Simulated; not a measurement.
CH7B3O (relaxed from a model of B3H7(CO), whose bonding it doesn't keep). Total charge 0; singlet. Geometry PBE0-D4/def2-SVP; atoms count from 1.

```csv
atom,x (Å),y (Å),z (Å)
B1,1.031,0.577,-0.005
B2,-0.191,0.061,-1.164
H3,1.126,0.172,-1.266
B4,-0.645,0.150,0.615
C5,-0.580,-1.274,1.171
O6,-0.531,-2.326,1.577
H7,-0.400,0.895,1.545
H8,1.264,1.759,0.040
H9,1.797,-0.176,0.561
H10,-0.706,0.928,-1.824
H11,-0.374,-1.092,-1.496
H12,-1.791,0.326,0.246
```

Q: Estimate the Mulliken populations from the PBE0/def2-TZVP orbitals of the program.

A: 
```
atom  charge (e)
  B1       -0.25
  B2       -0.25
  H3        0.17
  B4       -0.28
  C5        0.33
  O6        0.00
  H7        0.11
  H8        0.02
  H9        0.02
 H10        0.02
 H11        0.02
 H12        0.11
```
Mulliken values and Mayer orders depend strongly on the basis.

Q: And the Mayer bond orders between bonded heavy atoms (over 0.3)?

A: B1–B2 0.55 (1.76 Å); B1–B4 0.53 (1.84 Å); B2–B4 0.53 (1.84 Å); B4–C5 1.06 (1.53 Å); C5–O6 2.43 (1.13 Å).
